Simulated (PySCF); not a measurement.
CH₇AlO₂S, neutral, multiplicity 1. Atoms are numbered in the order given.

```xyz
12

Al     0.5437     0.4335     0.0812
C      1.7326     0.0118    -1.4029
H      1.9704    -1.0657    -1.4225
H      2.6953     0.5468    -1.3225
H      1.3018     0.2692    -2.3855
O      0.7400    -0.3883     1.6031
H      0.7791     0.1065     2.4272
O     -0.2999     1.9304     0.2476
H     -0.2784     2.6376    -0.4020
S     -1.5071    -1.1803    -0.3364
H     -1.0298    -1.4559     0.9104
H     -2.3101    -0.1970     0.1322
```

Coordinates come from a r2SCAN-D4/def2-SVP optimisation. The structure was generated by enumeration; whether it is a known compound was not checked. Other conformers were not sampled.

The numbers are results of PBE/def2-TZVP (PySCF), not measurements.

ESP charges are fitted to the potential on shells at 1.4 to 2.0 van der Waals radii. Atomic charges (e):

```tsv
atom	meta-Löwdin	ESP fit	Mulliken	IAO	Löwdin
Al1	0.98	1.06	0.50	1.11	-0.43
C2	-0.68	-0.96	-0.59	-0.84	-0.50
H3	0.13	0.23	0.13	0.16	0.14
H4	0.13	0.19	0.13	0.16	0.14
H5	0.12	0.18	0.13	0.15	0.13
O6	-0.79	-0.80	-0.57	-0.84	-0.15
H7	0.34	0.39	0.30	0.36	?
O8	-0.78	-0.88	-0.53	-0.83	-0.13
H9	0.34	0.41	0.29	0.36	?
S10	-0.09	-0.19	-0.24	-0.09	?
H11	0.16	0.18	0.23	0.16	?
H12	0.14	0.17	0.21	0.14	?
```

**Question.** Fill in the missing entries. (The exact figures need the calculation; the answer reports its results.)

**Answer.** 
- H7, Löwdin: 0.17
- H9, Löwdin: 0.17
- S10, Löwdin: 0.28
- H11, Löwdin: 0.11
- H12, Löwdin: 0.08
